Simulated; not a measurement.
A geometry optimisation was started from the structure below. Be2Cl4, start arrangement: three ligands on one centre, atom Be1.

```xyz
6

Be    -0.2871     0.0000    -0.4664
Be    -0.2871     0.0000     1.4536
Cl     1.5735     0.0000    -1.1436
Cl    -1.2174     1.6113    -1.1436
Cl    -1.2174    -1.6113    -1.1436
Cl     1.4355     0.0000     2.4436
```
Charge 0, spin multiplicity 1.

Question: Where does a relaxation with PBE0-D3(BJ)/def2-TZVP, restricted as run take it?

Answer: After 24 energy evaluations the energy has fallen by 6.48 eV and the atoms rearrange to a network that is planar, 6 bonds (2 Be with 3 neighbours, 2 Cl with 1 neighbour, 2 Cl with 2 neighbours). Against the start: No longer counted as bonds: Be1–Be2 (1.92 → 2.55 Å). Newly counted as bonds: Be2–Cl4 (3.19 → 2.00 Å), Be2–Cl5 (3.19 → 2.00 Å). The end point (D2h): minimum.

Final geometry:
```xyz
6

Be     0.3125     0.0000    -1.2339
Be    -0.3125     0.0000     1.2339
Cl     0.7602     0.0000    -3.0025
Cl     0.0000     1.5376     0.0000
Cl     0.0000    -1.5376     0.0000
Cl    -0.7603     0.0000     3.0025
```

Bonds are judged by distance (1.2 times the sum of covalent radii, 1.32 for bridging hydrogen, 1.5 where pieces are held stiffly; atoms across a flat four-ring of two O, N, S or halogen bridges, and doubly bridged s-block atoms, are not joined).
